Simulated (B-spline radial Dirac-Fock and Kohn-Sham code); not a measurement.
Model: Dirac-Fock (average of configuration) total-energy differences with a finite nucleus, the Breit interaction including its frequency dependence, and self-energy and vacuum-polarisation corrections. Program: a radial B-spline solver. Correlation and solid-state effects are left out.

Q: An atom or ion in its tabulated ground configuration has these computed binding energies (the last is its least bound level). Which is it?

```tsv
level	binding energy (eV)
L1	21221.7
L2	20439.2
M1	5913.6
M2	5560.9
M5	4058.1
N2	1872.8
O2,3	809.5
```

A: Th²⁷⁺: Z = 90 with 63 electrons, [Kr] 4d10 4f14 5s2 5p1.
